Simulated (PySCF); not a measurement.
Ge(Me)(OH)3 (CH₆GeO₃), SMILES [CH3][Ge]([OH])([OH])[OH]. Heavy atoms are numbered as in [CH3:1][Ge:2]([OH:3])([OH:4])[OH:5]. Hydrogens are named by the atom that carries them.

Coordinates come from a B3LYP-D3(BJ)/def2-SVP optimisation. The values are those of a single conformer.

Calculation: M06-2X/def2-TZVP in PySCF.

ESP charges are fitted to the potential on shells at 1.4 to 2.0 van der Waals radii. Atomic charges (e), one atom of each kind:

```tsv
atom	IAO	ESP fit	Löwdin	Mulliken	meta-Löwdin
C1 (CH3)	-0.74	-0.70	-0.48	-0.55	-0.60
Ge2	1.58	1.28	[?]	0.93	1.48
O3 (OH)	-0.81	-0.78	[?]	-0.63	-0.78
H on C1	0.17	0.19	0.14	0.17	0.14
H on O3	0.36	0.40	[?]	0.33	0.35
```

### Question
Complete the blanks. (The exact figures need the calculation; the answer reports its results.)

### Answer

- Ge2, Löwdin: 0.34
- O3 (OH), Löwdin: -0.26
- H on O3, Löwdin: 0.17
